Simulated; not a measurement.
Ligand exchange: C2H8GeSe + C2H7InO → GeH2(CH3)(SeH) + C3H9InO

Species: C2H8GeSe `[CH3][GeH2][Se]C`, singlet; C2H7InO `CC[O][InH2]`, singlet; GeH2(CH3)(SeH), singlet; C3H9InO `CC[O][InH][CH3]`, singlet. The partners trade CH3 for H: Se–CH3 and In–H bonds give way to Se–H and In–CH3.

Shapes, held fixed at every level: PBE0-D4/def2-TZVP. Flexible molecules stand in one conformer, not always the lowest. Programs: an electronic-structure code. The zero-point and thermal change to 298 K, harmonic and unscaled (PBE0-D4/def2-TZVP), is -0.2 kJ/mol.

| level | kind | ΔH(298 K) (kJ/mol) | less CCSD(T)/def2-TZVPP |
| --- | --- | --- | --- |
| HF/def2-TZVPP | Hartree–Fock | -35.6 | +5.9 |
| SPW92/def2-TZVPP | LDA | -36.2 | +5.3 |
| r2SCAN0-D4/def2-TZVPP | global hybrid | -38.4 | +3.1 |
| wB97M-V/def2-TZVPP | range-separated hybrid | -38.4 | +3.1 |
| wB97X-V/def2-TZVPP | range-separated hybrid | -36.8 | +4.7 |
| MP2/def2-TZVPP | perturbation theory | -44.0 | -2.5 |
| CCSD/def2-TZVPP | coupled cluster or CI | -41.5 | 0.0 |
| CCSD(T)/def2-TZVPP | coupled cluster or CI | -41.5 | 0.0 |

The highest level, CCSD(T)/def2-TZVPP, gives ΔH(298 K) = -41.5 kJ/mol; the levels span -44.0 to -35.6. The column of differences is taken from that level and isn't an error. No measured value is set beside it here. For atoms past krypton def2 sets carry core potentials with scalar relativity. Relativity is left out for Ge, Se. Outer-core shells of Ge, In, Se are correlated in most correlated rows, in sets that cover them unevenly.

Time and hardware: 24 timed runs behind this (inputs of 9 to 14 atoms) needed 0.65 s to 7.1 min of wall time each (median 7 s), on 2 to 4 threads of AMD EPYC 7R13 (where recorded), plus one NVIDIA H100 GPU for 8 of the runs. Some hosts and some GPUs were shared, so the times are rough. The program was a development build.
